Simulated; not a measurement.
Program: an electronic-structure code. Geometries: PBE0-D4/def2-TZVP. ΔE: electronic, gas phase. CBS: MP2 limit from def2 TZ/QZ plus the TZ coupled-cluster correction, frozen cores. This one scheme is used for every species. Functionals use def2-TZVPP. Each species was taken in one conformer, which may not be the lowest.

Reaction (substitution at a C–B bond): `BCBN` + `C[SiH2]N` → `BCN[SiH2]C` + `BN`

| level | ΔE (kcal/mol) | difference from CCSD(T)/CBS |
| --- | --- | --- |
| PBE-D4 | 22.9 | -0.7 |
| r2SCAN-D4 | 24.1 | 0.5 |
| PBE0-D4 | 23.1 | -0.5 |
| ωB97X-V | 22.1 | -1.5 |
| ωB97M-V | 23.0 | -0.6 |
| B2PLYP | 23.0 | -0.6 |
| PBE | 23.4 | -0.2 |
| PBE0 | 23.6 | 0.0 |
| HF/def2-TZVPP | 21.3 | -2.3 |
| MP2/def2-TZVPP | 24.2 | 0.6 |
| SCS-MP2/def2-TZVPP | 22.9 | -0.7 |
| CCSD/def2-TZVPP | 23.0 | -0.6 |
| HF/def2-QZVPP | 21.3 | -2.3 |
| SCS-MP2/def2-QZVPP | 23.2 | -0.4 |
| HF/CBS(def2) | 21.3 | -2.3 |
| CCSD/CBS(def2) | 23.3 | -0.3 |
| CCSD(T)/CBS | 23.6 | 0 |

Largest T1 diagnostic among the species: 0.012.

In def2-TZVPP, CCSD(T) changes the Hartree–Fock value by +1.9 kcal/mol (the triples alone add +0.2 kcal/mol) and MP2 changes it by +2.9 kcal/mol.

CCSD(T)/CBS has its own doubt, a few kJ/mol and more with outer-core shells, so smaller differences from it don't rank the levels.

Wall-clock times of runs on species here (6 to 15 atoms): PBE0-D4/def2-TZVPP single point (4 runs), 0.65 to 3.9 s each on 2 to 4 threads; PBE0-D4/def2-TZVP vibrational analysis (3 runs), 9 s to 2.4 min each on 2 threads. The processor was Arm Neoverse V1 (where recorded). Some hosts were shared, and the program was a development build.
